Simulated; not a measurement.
**A basis-limit estimate, worked out**

An elementary step of CH6O3Si, singlet (CH₆O₃Si ([CH3][O][SiH]([OH])[OH]) → SiH₂O₂ ([OH][Si][OH]) + CH₄O ([CH3][OH]); Si–O, Si–H broken or loosened, O–H formed or tightened). “Start” and “end” are the PBE0-D4/def2-TZVP structures reached by relaxing down either side of its saddle point, with the molecules still in contact.

Program: an electronic-structure code. Basis: def2-TZVPP and def2-QZVPP. Cores are frozen in the correlated methods.

Energies in eV:

| quantity | end | start |
| --- | --- | --- |
| Hartree–Fock, triple zeta (X = 3) | -15104.26437 | -15106.96421 |
| Hartree–Fock, quadruple zeta (X = 4) | -15104.86723 | -15107.59047 |
| MP2 correlation, X = 3 | -27.75447 | -27.49491 |
| MP2 correlation, X = 4 | -29.93551 | -29.67529 |
| CCSD(T) correlation, X = 3 | -29.60534 | -29.23235 |

(1) Work out the step energy at the basis limit: extrapolate Hartree–Fock as E(X) = E∞ + A exp(−7.88 √X) and the MP2 correlation as E(X) = E∞ + B X^−2.97 (the exponents that Neese and Valeev fitted for def2-TZVPP and QZVPP), then add CCSD(T) − MP2 in triple zeta.

T1 diagnostic: at most 0.015.

Answers

(1) Each step is linear, so take the differences first (end − start): Hartree–Fock 2.69984 (X = 3) and 2.72324 (X = 4); MP2 correlation -0.25956 and -0.26022; CCSD(T) correlation -0.37299.
Two points give E∞ = E(4) + w [E(4) − E(3)], with w = 1/(exp(7.88 (2 − √3)) − 1) = 0.1377 for Hartree–Fock and w = 1/((4/3)^2.97 − 1) = 0.7407 for the correlation.
Hartree–Fock: 2.72324 + 0.1377 × 0.02340 = 2.7265 eV.
MP2 correlation: -0.26022 + 0.7407 × (-0.00066) = -0.2607 eV.
CCSD(T) − MP2: -0.37299 − (-0.25956) = -0.1134 eV.
Sum: 2.7265 + (-0.2607) + (-0.1134) = 2.3524 eV, or 54.25 kcal/mol. Plain CCSD(T) in triple zeta gives 2.3268 eV, so the larger basis shifts the result by 0.0256 eV.

Losses and insertions of silylenes and their heavier kin drive the gas-phase chemistry of silicon and germanium vapour deposition.

Labels in which every atom is bracketed show which atoms are joined, not bond orders.

For scale, one of the runs: CCSD(T)/def2-TZVPP, 250 basis functions, launched by `dft run in.yaml --threads 8 --pin off --events-out ev --progress --plain --max-ram 19148MiB`. Hardware: 8 CPU threads of an Intel Xeon 6975P-C, shared host. Wall time 21 s; peak host memory 6.3 GiB.
